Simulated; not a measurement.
**Nudged elastic band run: ClFH4HfO3**

Input file:

```yaml
crystal:
  periodic: [false, false, false]
  atoms:
    - { symbol: Hf, position_ang: [-0.150456, -0.097533, 0.068481] }
    - { symbol: O, position_ang: [-0.069812, -0.096054, 2.087894] }
    - { symbol: H, position_ang: [-0.408918, 0.453292, 2.815318] }
    - { symbol: F, position_ang: [1.58495, 0.249387, -0.72458] }
    - { symbol: O, position_ang: [-1.243605, 1.448063, -0.3645] }
    - { symbol: H, position_ang: [-1.977471, 1.853082, -0.850226] }
    - { symbol: O, position_ang: [-1.043587, -1.642317, -0.696593] }
    - { symbol: H, position_ang: [-1.202722, -2.581448, -0.86892] }
    - { symbol: Cl, position_ang: [1.524367, -2.483606, 1.642625] }
    - { symbol: H, position_ang: [0.862454, -1.467065, 2.239403] }
basis:
  gaussian: { orbitals: def2-SVP }
hamiltonian:
  xc: blyp
  dispersion: d4
neb:
  order_check: false
  images: 7
  f_tol: 0.05
  max_iterations: 60
  final_atoms:
    - { symbol: Hf, position_ang: [0.25235594, -0.31199192, -0.05025881] }
    - { symbol: O, position_ang: [-0.61994974, -0.45062349, 2.18061534] }
    - { symbol: H, position_ang: [-1.16268001, -1.26685503, 2.09949672] }
    - { symbol: F, position_ang: [0.90681941, -0.66718608, -1.83803157] }
    - { symbol: O, position_ang: [-0.44256831, 1.49089614, -0.19402593] }
    - { symbol: H, position_ang: [-1.04025971, 2.25072018, -0.16059311] }
    - { symbol: O, position_ang: [-1.0735537, -1.80425648, 0.00431462] }
    - { symbol: H, position_ang: [-1.3621324, -2.37934408, -0.72664142] }
    - { symbol: Cl, position_ang: [2.31352553, -0.56625818, 1.22518998] }
    - { symbol: H, position_ang: [0.10364299, -0.65930006, 2.80883619] }
  initial_path:
    images:
      - { positions_ang: [[-0.150456, -0.097533, 0.068481], [-0.069812, -0.096054, 2.087894], [-0.408918, 0.453292, 2.815318], [1.58495, 0.249387, -0.72458], [-1.243605, 1.448063, -0.3645], [-1.977471, 1.853082, -0.850226], [-1.043587, -1.642317, -0.696593], [-1.202722, -2.581448, -0.86892], [1.524367, -2.483606, 1.642625], [0.862454, -1.467065, 2.239403]] }
      - { positions_ang: [[-0.11434152, -0.07020796, 0.05321901], [-0.05619991, -0.0781383, 2.17270669], [-0.53689585, 0.25811134, 2.80055148], [1.65454333, 0.20100604, -0.70444783], [-1.18501358, 1.50924995, -0.43855297], [-1.97354428, 1.75179426, -0.86029061], [-1.01945946, -1.65284869, -0.70017936], [-1.25104559, -2.47855904, -0.63854956], [1.51908195, -2.41492913, 1.44931787], [0.83807492, -1.38967748, 2.21512728]] }
      - { positions_ang: [[-0.07822705, -0.04288292, 0.03795702], [-0.04258782, -0.0602226, 2.25751939], [-0.66487369, 0.06293068, 2.78578496], [1.72413666, 0.15262508, -0.68431566], [-1.12642215, 1.57043691, -0.51260594], [-1.96961757, 1.65050652, -0.87035523], [-0.99533193, -1.66338037, -0.70376573], [-1.29936917, -2.37567008, -0.40817912], [1.51379689, -2.34625226, 1.25601075], [0.81369584, -1.31228996, 2.19085156]] }
      - { positions_ang: [[-0.04211257, -0.01555787, 0.02269503], [-0.02897574, -0.04230689, 2.34233208], [-0.79285154, -0.13224998, 2.77101843], [1.79372999, 0.10424413, -0.66418348], [-1.06783073, 1.63162386, -0.58665891], [-1.96569085, 1.54921878, -0.88041984], [-0.97120439, -1.67391206, -0.70735209], [-1.34769276, -2.27278113, -0.17780868], [1.50851184, -2.2775754, 1.06270362], [0.78931675, -1.23490244, 2.16657584]] }
      - { positions_ang: [[-0.0059981, 0.01176717, 0.00743304], [-0.01536365, -0.02439119, 2.42714477], [-0.92082939, -0.32743064, 2.75625191], [1.86332332, 0.05586317, -0.64405131], [-1.0092393, 1.69281082, -0.66071189], [-1.96176413, 1.44793104, -0.89048445], [-0.94707686, -1.68444374, -0.71093845], [-1.39601635, -2.16989217, 0.05256176], [1.50322678, -2.20889853, 0.8693965], [0.76493767, -1.15751492, 2.14230012]] }
      - { positions_ang: [[0.05859041, -0.0691726, -0.00698992], [-0.16651017, -0.13094927, 2.36551241], [-0.98129204, -0.56228674, 2.59206311], [1.62419735, -0.12489914, -0.94254638], [-0.86757155, 1.64233215, -0.5440404], [-1.73138803, 1.64862833, -0.70801162], [-0.97869607, -1.71439693, -0.53212518], [-1.38754536, -2.22225515, -0.14223904], [1.70580147, -1.79823844, 0.95834487], [0.599614, -1.0329612, 2.30893414]] }
      - { positions_ang: [[0.12317892, -0.15011238, -0.02141289], [-0.31765669, -0.23750734, 2.30388006], [-1.0417547, -0.79714284, 2.42787432], [1.38507137, -0.30566145, -1.24104144], [-0.7259038, 1.59185348, -0.42736891], [-1.50101192, 1.84932561, -0.52553878], [-1.01031528, -1.74435011, -0.35331191], [-1.37907437, -2.27461813, -0.33703983], [1.90837615, -1.38757836, 1.04729324], [0.43429033, -0.90840749, 2.47556816]] }
      - { positions_ang: [[0.18776743, -0.23105215, -0.03583585], [-0.46880322, -0.34406542, 2.2422477], [-1.10221735, -1.03199893, 2.26368552], [1.14594539, -0.48642377, -1.53953651], [-0.58423606, 1.54137481, -0.31069742], [-1.27063582, 2.0500229, -0.34306595], [-1.04193449, -1.7743033, -0.17449865], [-1.37060339, -2.32698111, -0.53184063], [2.11095084, -0.97691827, 1.13624161], [0.26896666, -0.78385377, 2.64220217]] }
      - { positions_ang: [[0.25235594, -0.31199192, -0.05025881], [-0.61994974, -0.45062349, 2.18061534], [-1.16268001, -1.26685503, 2.09949672], [0.90681941, -0.66718608, -1.83803157], [-0.44256831, 1.49089614, -0.19402593], [-1.04025971, 2.25072018, -0.16059311], [-1.0735537, -1.80425648, 0.00431462], [-1.3621324, -2.37934408, -0.72664142], [2.31352553, -0.56625818, 1.22518998], [0.10364299, -0.65930006, 2.80883619]] }
```

Command:

```bash
$ dft run input.yaml --threads 4 --pin off --max-ram 5120MiB --backend cpu --events-out ev --progress --plain --runs-dir out
```

Output, in part (warnings, iteration lines, the closing report on the highest movable image, with atoms numbered from 0):

```
NEB end point (image 0): max|allowed force component| = 1.437e-2 eV/Å (the criterion of neb.relax_end_points is 1.000e-2)
NEB end point (image 8): max|allowed force component| = 1.995e-2 eV/Å (the criterion of neb.relax_end_points is 1.000e-2)
NEB iter   1: max|band force component| = 4.934e1 eV/Å  barrier→ = 7.8721 eV  barrier← = 8.6568 eV  Δτ_max = 0.2000 Å  (279 SCF iters)
NEB iter   2: max|band force component| = 3.078e0 eV/Å  barrier→ = 1.2892 eV  barrier← = 2.0739 eV  Δτ_max = 0.1964 Å  (263 SCF iters)
NEB iter   3: max|band force component| = 2.169e0 eV/Å  barrier→ = 0.5612 eV  barrier← = 1.3459 eV  Δτ_max = 0.2000 Å  (249 SCF iters)
NEB iter   4: max|band force component| = 1.532e0 eV/Å  barrier→ = 0.1556 eV  barrier← = 0.9403 eV  Δτ_max = 0.1975 Å  (232 SCF iters)
NEB iter   5: max|band force component| = 1.093e0 eV/Å  barrier→ = 0.1233 eV  barrier← = 0.9080 eV  Δτ_max = 0.1978 Å  (245 SCF iters)
NEB iter   6: max|band force component| = 7.135e0 eV/Å  barrier→ = 0.7741 eV  barrier← = 1.5587 eV  Δτ_max = 0.1000 Å  (237 SCF iters)
NEB iter   7: max|band force component| = 1.297e0 eV/Å  barrier→ = 0.0712 eV  barrier← = 0.8559 eV  Δτ_max = 0.2000 Å  (231 SCF iters)
NEB iter   8: max|band force component| = 1.672e0 eV/Å  barrier→ = 0.0423 eV  barrier← = 0.8270 eV  Δτ_max = 0.1002 Å  (234 SCF iters)
NEB iter   9: max|band force component| = 4.836e-1 eV/Å  barrier→ = 0.0385 eV  barrier← = 0.8232 eV  CI = image 1  Δτ_max = 0.1989 Å  (229 SCF iters)
NEB iter  10: max|band force component| = 1.610e0 eV/Å  barrier→ = 0.0248 eV  barrier← = 0.8095 eV  CI = image 1  Δτ_max = 0.0999 Å  (231 SCF iters)
NEB iter  11: max|band force component| = 2.756e-1 eV/Å  barrier→ = 0.0193 eV  barrier← = 0.8040 eV  CI = image 1  Δτ_max = 0.2000 Å  (217 SCF iters)
NEB iter  12: max|band force component| = 1.781e0 eV/Å  barrier→ = 0.0149 eV  barrier← = 0.7996 eV  CI = image 1  Δτ_max = 0.0983 Å  (240 SCF iters)
NEB iter  13: max|band force component| = 4.290e-1 eV/Å  barrier→ = 0.0126 eV  barrier← = 0.7973 eV  CI = image 1  Δτ_max = 0.1969 Å  (221 SCF iters)
NEB iter  14: max|band force component| = 7.082e-1 eV/Å  barrier→ = 0.0118 eV  barrier← = 0.7965 eV  CI = image 1  Δτ_max = 0.1024 Å  (243 SCF iters)
NEB iter  15: max|band force component| = 5.127e-1 eV/Å  barrier→ = 0.0113 eV  barrier← = 0.7960 eV  CI = image 1  Δτ_max = 0.1016 Å  (218 SCF iters)
NEB iter  16: max|band force component| = 2.243e-1 eV/Å  barrier→ = 0.0110 eV  barrier← = 0.7957 eV  CI = image 1  Δτ_max = 0.2000 Å  (232 SCF iters)
NEB iter  17: max|band force component| = 4.835e-1 eV/Å  barrier→ = 0.0109 eV  barrier← = 0.7955 eV  CI = image 1  Δτ_max = 0.1023 Å  (234 SCF iters)
NEB iter  18: max|band force component| = 2.960e-1 eV/Å  barrier→ = 0.0108 eV  barrier← = 0.7955 eV  CI = image 1  Δτ_max = 0.1007 Å  (220 SCF iters)
NEB iter  19: max|band force component| = 2.057e-1 eV/Å  barrier→ = 0.0108 eV  barrier← = 0.7954 eV  CI = image 1  Δτ_max = 0.1005 Å  (224 SCF iters)
NEB iter  20: max|band force component| = 1.897e-1 eV/Å  barrier→ = 0.0107 eV  barrier← = 0.7954 eV  CI = image 1  Δτ_max = 0.1004 Å  (215 SCF iters)
NEB iter  21: max|band force component| = 4.066e-1 eV/Å  barrier→ = 0.0107 eV  barrier← = 0.7954 eV  CI = image 1  Δτ_max = 0.0508 Å  (221 SCF iters)
NEB iter  22: max|band force component| = 9.763e-2 eV/Å  barrier→ = 0.0107 eV  barrier← = 0.7954 eV  CI = image 1  Δτ_max = 0.1002 Å  (220 SCF iters)
NEB iter  23: max|band force component| = 2.852e-1 eV/Å  barrier→ = 0.0107 eV  barrier← = 0.7953 eV  CI = image 1  Δτ_max = 0.0503 Å  (241 SCF iters)
NEB iter  24: max|band force component| = 7.923e-2 eV/Å  barrier→ = 0.0106 eV  barrier← = 0.7953 eV  CI = image 1  Δτ_max = 0.1004 Å  (220 SCF iters)
NEB iter  25: max|band force component| = 9.549e-2 eV/Å  barrier→ = 0.0106 eV  barrier← = 0.7953 eV  CI = image 1  Δτ_max = 0.0500 Å  (231 SCF iters)
NEB iter  26: max|band force component| = 1.019e-1 eV/Å  barrier→ = 0.0106 eV  barrier← = 0.7953 eV  CI = image 1  Δτ_max = 0.0250 Å  (220 SCF iters)
NEB iter  27: max|band force component| = 8.657e-2 eV/Å  barrier→ = 0.0106 eV  barrier← = 0.7953 eV  CI = image 1  Δτ_max = 0.0501 Å  (220 SCF iters)
NEB iter  28: max|band force component| = 8.464e-2 eV/Å  barrier→ = 0.0106 eV  barrier← = 0.7953 eV  CI = image 1  Δτ_max = 0.0501 Å  (221 SCF iters)
NEB iter  29: max|band force component| = 8.492e-2 eV/Å  barrier→ = 0.0106 eV  barrier← = 0.7953 eV  CI = image 1  Δτ_max = 0.0250 Å  (221 SCF iters)
NEB iter  30: max|band force component| = 8.105e-2 eV/Å  barrier→ = 0.0106 eV  barrier← = 0.7953 eV  CI = image 1  Δτ_max = 0.0499 Å  (221 SCF iters)
NEB iter  31: max|band force component| = 9.223e-2 eV/Å  barrier→ = 0.0106 eV  barrier← = 0.7953 eV  CI = image 1  Δτ_max = 0.0502 Å  (207 SCF iters)
NEB iter  32: max|band force component| = 9.771e-2 eV/Å  barrier→ = 0.0106 eV  barrier← = 0.7953 eV  CI = image 1  Δτ_max = 0.0502 Å  (206 SCF iters)
NEB iter  33: max|band force component| = 9.758e-2 eV/Å  barrier→ = 0.0106 eV  barrier← = 0.7953 eV  CI = image 1  Δτ_max = 0.1009 Å  (204 SCF iters)
NEB iter  34: max|band force component| = 1.057e-1 eV/Å  barrier→ = 0.0106 eV  barrier← = 0.7952 eV  CI = image 1  Δτ_max = 0.1011 Å  (206 SCF iters)
NEB iter  35: max|band force component| = 1.217e-1 eV/Å  barrier→ = 0.0106 eV  barrier← = 0.7952 eV  CI = image 1  Δτ_max = 0.0502 Å  (205 SCF iters)
NEB iter  36: max|band force component| = 1.197e-1 eV/Å  barrier→ = 0.0106 eV  barrier← = 0.7952 eV  CI = image 1  Δτ_max = 0.0503 Å  (208 SCF iters)
NEB iter  37: max|band force component| = 1.047e-1 eV/Å  barrier→ = 0.0106 eV  barrier← = 0.7952 eV  CI = image 1  Δτ_max = 0.0501 Å  (205 SCF iters)
NEB iter  38: max|band force component| = 7.460e-2 eV/Å  barrier→ = 0.0106 eV  barrier← = 0.7952 eV  CI = image 1  Δτ_max = 0.0497 Å  (207 SCF iters)
NEB iter  39: max|band force component| = 1.286e-1 eV/Å  barrier→ = 0.0106 eV  barrier← = 0.7952 eV  CI = image 1  Δτ_max = 0.0250 Å  (206 SCF iters)
NEB iter  40: max|band force component| = 5.587e-2 eV/Å  barrier→ = 0.0106 eV  barrier← = 0.7952 eV  CI = image 1  Δτ_max = 0.0499 Å  (212 SCF iters)
NEB iter  41: max|band force component| = 3.937e-2 eV/Å  barrier→ = 0.0106 eV  barrier← = 0.7952 eV  CI = image 1  Δτ_max = 0.0000 Å  (428 SCF iters)
Total energy: -22748.23065452 eV, -835.9820572492 hartree
Atom 0 at    -0.080001    -0.215122     0.087640 Å, force    -0.000268     0.000260     0.000296 eV/Å
Atom 1 at    -0.060654    -0.108655     2.151982 Å, force    -0.000260     0.000159    -0.000309 eV/Å
Atom 2 at    -0.394485     0.481980     2.849320 Å, force    -0.000021     0.000034    -0.000036 eV/Å
Atom 3 at     1.591181     0.210100    -0.795089 Å, force     0.000058     0.000008    -0.000051 eV/Å
Atom 4 at    -1.177879     1.345885    -0.275861 Å, force    -0.000069    -0.000302    -0.000144 eV/Å
Atom 5 at    -1.913499     1.764604    -0.747539 Å, force     0.000106     0.000200     0.000080 eV/Å
Atom 6 at    -1.037056    -1.677414    -0.750845 Å, force     0.000585    -0.000299     0.000281 eV/Å
Atom 7 at    -1.261115    -2.583602    -1.004277 Å, force    -0.000418     0.000190    -0.000156 eV/Å
Atom 8 at     1.449007    -2.309744     1.563823 Å, force    -0.000051     0.000208     0.000060 eV/Å
Atom 9 at     0.759701    -1.272232     2.269748 Å, force     0.000339    -0.000458    -0.000020 eV/Å
Dipole moment:    -0.756516     0.158722     0.220577 e Å
```

The run converged. The profile has 3 maxima (images 1, 4, 7) with wells between them (images 3, 6): this band takes more than one step, which may be the mechanism or a detour left from its start path. A vibrational analysis at the climbing image gives one clearly imaginary mode, 139i cm⁻¹: a first-order saddle point. The orbitals stay closed-shell, which can raise the energy where a bond breaks towards radicals; this wasn't checked here.

Final band (atoms are numbered from 1 in the order of the input):

```tsv
image	path coordinate (Å)	energy (eV)	Cl9–H10 (Å)	Hf1–Cl9 (Å)	O2–H10 (Å)
0	0.00	0.000	1.35	3.31	1.66
1	0.44	0.011	1.43	2.98	1.43
2	1.79	-0.551	2.24	2.53	0.99
3	3.14	-0.752	2.41	2.47	0.99
4	4.48	-0.600	2.73	2.47	0.98
5	5.82	-0.630	2.66	2.46	0.98
6	7.16	-0.773	2.69	2.44	0.98
7	8.50	-0.702	2.82	2.44	0.98
8	9.84	-0.785	2.72	2.44	0.98
```

Run time: 8.9 min on 4 threads of Arm Neoverse V1, with other jobs on the host, peak memory 0.19 GiB.
